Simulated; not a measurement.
Program: an electronic-structure code.

Input file:

```yaml
crystal:
  lattice:
    - [7.67918, 0.0, 0.0]
    - [0.0, 7.67918, 0.0]
    - [0.0, 0.0, 19.79802]
  atoms:
    - { symbol: H, position: [0.409392, 0.0, 0.0505101] }
    - { symbol: H, position: [0.090608, 0.0, 0.0505101] }
    - { symbol: H, position: [0.909392, 0.0, 0.0505101] }
    - { symbol: H, position: [0.590608, 0.0, 0.0505101] }
    - { symbol: H, position: [0.409392, 0.5, 0.0505101] }
    - { symbol: H, position: [0.090608, 0.5, 0.0505101] }
    - { symbol: H, position: [0.909392, 0.5, 0.0505101] }
    - { symbol: H, position: [0.590608, 0.5, 0.0505101] }
    - { symbol: Si, position: [0.25, 0.0, 0.0942266] }
    - { symbol: Si, position: [0.75, 0.0, 0.0942266] }
    - { symbol: Si, position: [0.25, 0.5, 0.0942266] }
    - { symbol: Si, position: [0.75, 0.5, 0.0942266] }
    - { symbol: Si, position: [0.25036276, 0.24953737, 0.16119398] }
    - { symbol: Si, position: [0.7498533, 0.25027818, 0.16049383] }
    - { symbol: Si, position: [0.25018235, 0.75031341, 0.16449323] }
    - { symbol: Si, position: [0.74983371, 0.74981134, 0.16409407] }
    - { symbol: Si, position: [-0.00090777, 0.25110126, 0.22647697] }
    - { symbol: Si, position: [0.50108912, 0.25006114, 0.22696591] }
    - { symbol: Si, position: [-0.00084714, 0.74850052, 0.23425153] }
    - { symbol: Si, position: [0.50084848, 0.74871506, 0.23457613] }
    - { symbol: Si, position: [-0.00664116, 0.00780103, 0.29819818] }
    - { symbol: Si, position: [0.50628834, 0.00720997, 0.29932211] }
    - { symbol: Si, position: [-0.00167863, 0.49125239, 0.29981022] }
    - { symbol: Si, position: [0.50179358, 0.49101673, 0.29988386] }
    - { symbol: Si, position: [0.2493267, 0.10451701, 0.34423091] }
    - { symbol: Si, position: [0.75076299, 0.09753918, 0.35916043] }
    - { symbol: Si, position: [0.24999978, 0.41000974, 0.35673112] }
    - { symbol: Si, position: [0.75010934, 0.40972319, 0.35945885] }
    - { symbol: F, position: [0.75603035, 0.02606835, 0.43789579] }
    - { symbol: F, position: [0.24950876, 0.46825164, 0.43659559] }
    - { symbol: F, position: [0.75052611, 0.48192659, 0.43728094] }
    - { symbol: O, position: [0.24037925, 0.99959607, 0.43775498] }
    - { symbol: H, position: [0.3323985, 1.04209171, 0.46786525] }
    - { symbol: H, position: [0.12748184, 1.02029119, 0.45964688] }
magnetization:
  spin_polarized: true
basis:
  ecutwfc: 420.0
kpoints:
  mp_grid: { grid: [2, 2, 1] }
hamiltonian:
  xc: pbe
  pseudopotentials: { kind: paw, paw: { folder: soft_1 } }
scf:
  occupations: { method: fermi_dirac, width: 0.05 }
  lower_state_search: "off"
  max_iter: 77
neb:
  images: 3
  f_tol: 0.05
  initial_path: idpp
  max_iterations: 8
  constraints: [{ sites: [0, 1, 2, 3, 4, 5, 6, 7, 8, 9, 10, 11] }]
  final_atoms:
    - { symbol: H, position: [0.40939201, 0.0, 0.0505101] }
    - { symbol: H, position: [0.09060797, 0.0, 0.0505101] }
    - { symbol: H, position: [0.90939198, 0.0, 0.0505101] }
    - { symbol: H, position: [0.59060795, 0.0, 0.0505101] }
    - { symbol: H, position: [0.40939201, 0.49999998, 0.0505101] }
    - { symbol: H, position: [0.09060797, 0.49999998, 0.0505101] }
    - { symbol: H, position: [0.90939198, 0.49999998, 0.0505101] }
    - { symbol: H, position: [0.59060795, 0.49999998, 0.0505101] }
    - { symbol: Si, position: [0.24999999, 0.0, 0.09422659] }
    - { symbol: Si, position: [0.74999997, 0.0, 0.09422659] }
    - { symbol: Si, position: [0.24999999, 0.49999998, 0.09422659] }
    - { symbol: Si, position: [0.74999997, 0.49999998, 0.09422659] }
    - { symbol: Si, position: [0.25191311, 0.24960289, 0.16118973] }
    - { symbol: Si, position: [0.74861802, 0.25016422, 0.16055524] }
    - { symbol: Si, position: [0.251162, 0.75030102, 0.16443917] }
    - { symbol: Si, position: [0.74898174, 0.74990973, 0.16394017] }
    - { symbol: Si, position: [-0.0006221, 0.25462869, 0.22507113] }
    - { symbol: Si, position: [0.50112027, 0.24707702, 0.22822018] }
    - { symbol: Si, position: [-0.00087759, 0.7485696, 0.23316864] }
    - { symbol: Si, position: [0.5010845, 0.74917089, 0.2352759] }
    - { symbol: Si, position: [-0.00702589, 0.0096826, 0.29495136] }
    - { symbol: Si, position: [0.50546335, 0.00500015, 0.30245451] }
    - { symbol: Si, position: [-0.00206682, 0.49298978, 0.2994918] }
    - { symbol: Si, position: [0.50258656, 0.49051215, 0.29982302] }
    - { symbol: Si, position: [0.24520616, 0.10547709, 0.34399587] }
    - { symbol: Si, position: [0.75555144, 0.09795439, 0.35860246] }
    - { symbol: Si, position: [0.2497764, 0.41014246, 0.35541892] }
    - { symbol: Si, position: [0.75078223, 0.40976208, 0.35930794] }
    - { symbol: F, position: [0.78312855, 0.02479468, 0.43681365] }
    - { symbol: F, position: [0.24777258, 0.45498724, 0.43704704] }
    - { symbol: F, position: [0.75247039, 0.48195342, 0.43709517] }
    - { symbol: O, position: [0.20772222, 1.03439294, 0.44195325] }
    - { symbol: H, position: [0.24092231, 1.13169467, 0.47137808] }
  order_check: true
```

Launched with:

```bash
$ dft run input.yaml --threads 4 --pin off --max-ram 10240MiB --backend cpu --events-out ev --progress --plain --runs-dir out
```

Q: What does the program answer?

A: The program refused the input.

```
Error: invalid value for `neb.final_atoms`: lists 33 atoms but crystal.atoms has 34 — the final endpoint must contain the same atoms in the same order
```

The PBE path search behind this (34 atoms in its input) lasted 0.03 s of wall time on 4 threads of Arm Neoverse V2. The host was shared, so the time is rough. The program was a development build.
